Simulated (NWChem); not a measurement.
|  | SMILES | formula | geometry optimised at |
|---|---|---|---|
| A | C[O][Cd][CH3] | C2H6CdO | PBE0/def2-SVP |
| B | [C-](#[O+])->[Ag][OH] | CHAgO2 | PBE0/def2-SVP |
| C | [F][Cd]1[NH]C=[NH]->1 | CH3CdFN2 | PBE-D3(BJ)/def2-SVP |
| D | F[SiH](Br)Br | SiHBr2F | B3LYP/6-31G* (spherical d) |

**Question.** Rank by dipole moment, lowest first, as NWChem gives it at BLYP/def2-SVP; def2 core potentials past Kr. Flexible species stand in one conformer each, which need not be the lowest.

**Answer.** D (0.93 D), A (1.83 D), B (3.01 D), C (4.45 D)
